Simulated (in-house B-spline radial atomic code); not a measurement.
The protactinium ion Pa²⁺: [Kr] 4d10 4f14 5s2 (5p1/2)2 (5p3/2)3 5d10 5f2 6s1 6p6 6d1 7s2 (with a hole in an inner shell)

Method: Dirac-Hartree-Fock, average of the jj configuration, Fermi nucleus of rms radius 5.69952 fm. Calculated with a B-spline radial code for spherical atoms.

Z_r = [3n² - l(l+1)]/(2<r>); Z_e = n√(-2ε); the last column is Slater's effective charge. Values are occupation-weighted means over j. An effective charge above Z reflects the relativistic contraction of the inner shells.

| shell | electrons | ε (eV) | <r> (bohr) | Z_r | Z_e | Slater |
| --- | --- | --- | --- | --- | --- | --- |
| 1s | 2 | -113450 | 0.01388 | 108.08 | 91.31 | 90.70 |
| 2s | 2 | -21315 | 0.05748 | 104.39 | 79.16 | 86.85 |
| 2p | 6 | -18099 | 0.05337 | 93.68 | 72.95 | 86.85 |
| 3s | 2 | -5468.1 | 0.1495 | 90.33 | 60.14 | 79.75 |
| 3p | 6 | -4546 | 0.1527 | 81.88 | 54.84 | 79.75 |
| 3d | 10 | -3593 | 0.1404 | 74.81 | 48.75 | 69.85 |
| 4s | 2 | -1452.4 | 0.3255 | 73.73 | 41.33 | 63.25 |
| 4p | 6 | -1142 | 0.3476 | 66.16 | 36.65 | 63.25 |
| 4d | 10 | -782.58 | 0.3629 | 57.86 | 30.34 | 51.85 |
| 4f | 14 | -416.08 | 0.3615 | 49.79 | 22.12 | 40.45 |
| 5s | 2 | -355.01 | 0.6845 | 54.78 | 25.54 | 33.70 |
| 5p | 5 | -260.83 | 0.759 | 48.09 | 21.89 | 33.70 |
| 5d | 10 | -134.98 | 0.8965 | 38.48 | 15.75 | 20.85 |
| 6s | 1 | -80.273 | 1.495 | 36.11 | 14.57 | 12.75 |
| 6p | 6 | -49.487 | 1.758 | 30.15 | 11.44 | 12.75 |
| 5f | 2 | -33.28 | 1.31 | 24.05 | 7.82 | 13.65 |
| 6d | 1 | -22.568 | 2.479 | 20.57 | 7.73 | 5.00 |
| 7s | 2 | -19.193 | 3.412 | 21.54 | 8.31 | 4.85 |

The least bound orbital is 7s1/2 at -19.19 eV, and it is also the most diffuse (<r> = 3.412 bohr). The part-filled 5p shell lies below the filled 7s shell in orbital energy.

For the 1s electron the small component carries 12.4 % of the norm, the zero-frequency Breit interaction raises the level by 491.6 eV, self-energy by 334.9 eV, and vacuum polarisation lowers it by 82.2 eV.

Time and hardware: the run behind this took 3.7 s (wall time) on one thread (processor not recorded).
